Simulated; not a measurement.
Reactions of `O[SiH2][CH2][ZnH]`.

Program: an electronic-structure code. Geometries: PBE0-D4/def2-TZVP. ΔE: electronic, gas phase. CCSD(T)/CBS is the MP2 limit (def2-TZVPP, def2-QZVPP) plus CCSD(T) − MP2 in def2-TZVPP, frozen cores. This one scheme is used for every species. For Ge outer-core shells are correlated without core-valence functions, which leaves a few kJ/mol of doubt a bond. Scalar relativity is left out up to krypton. Each species was taken in one conformer, which may not be the lowest.

| reaction | MP2/CBS(def2) (kcal/mol) | HF/CBS(def2) (kcal/mol) | CCSD(T)/CBS(def2) (kcal/mol) |
| --- | --- | --- | --- |
| `O[SiH2][CH2][ZnH]` + CH₃OH → `CO[CH2][ZnH]` + `O[SiH3]` | 32.4 | 27.1 | 31.0 |
| `O[SiH2][CH2][ZnH]` + `C[N](C)[GeH3]` → `C[N](C)[ZnH]` + `O[SiH2][CH2][GeH3]` | 0.9 | 1.4 | 1.0 |
| `O[SiH2][CH2][ZnH]` + `Cl[SiH2]OC1CO1` → `O[SiH2]O[SiH2]Cl` + `[ZnH][CH2]C1CO1` | -34.6 | -34.4 | -33.2 |
| `O[SiH2][CH2][ZnH]` + `BS` → `B[S][ZnH]` + `C[SiH2]O` | -21.0 | -24.4 | -20.8 |
| `O[SiH2][CH2][ZnH]` + CH₃SH → `C[S][ZnH]` + `C[SiH2]O` | -18.9 | -22.7 | -18.7 |
| `O[SiH2][CH2][ZnH]` + H–F → `F[CH2][ZnH]` + `O[SiH3]` | 39.8 | 28.0 | 36.6 |
| `O[SiH2][CH2][ZnH]` + `C[NH][GeH3]` → `C[N]([GeH3])[SiH2]O` + `[CH3][ZnH]` | -13.3 | -12.3 | -12.5 |
| `O[SiH2][CH2][ZnH]` + `N[Si](O)(F)F` → `O[SiH2]N[Si](O)(F)F` + `[CH3][ZnH]` | -11.8 | -13.3 | -11.6 |
| `O[SiH2][CH2][ZnH]` + `C[O][GeH3]` → `[ZnH][O][GeH3]` + `CC[SiH2]O` | -25.4 | -26.3 | -24.2 |
| `O[SiH2][CH2][ZnH]` + `S[SiH2]Cl` → `O[SiH2]S[SiH2]Cl` + `[CH3][ZnH]` | -13.6 | -10.9 | -12.1 |

Largest T1 diagnostic: 0.017, for `B[S][ZnH]`.

Wall times of runs on species here (2 to 14 atoms): PBE0-D4/def2-TZVPP single point (27 runs), 0.15 to 6.5 s each on 2 to 4 threads, plus one NVIDIA H100 GPU for 3 of the runs; PBE0-D4/def2-TZVP vibrational analysis (21 runs), 1.2 s to 4.9 min each on 2 to 4 threads. They ran on various AMD EPYC, Arm Neoverse and Intel Xeon processors (where recorded). Some hosts and some GPUs were shared, and the program was a development build.
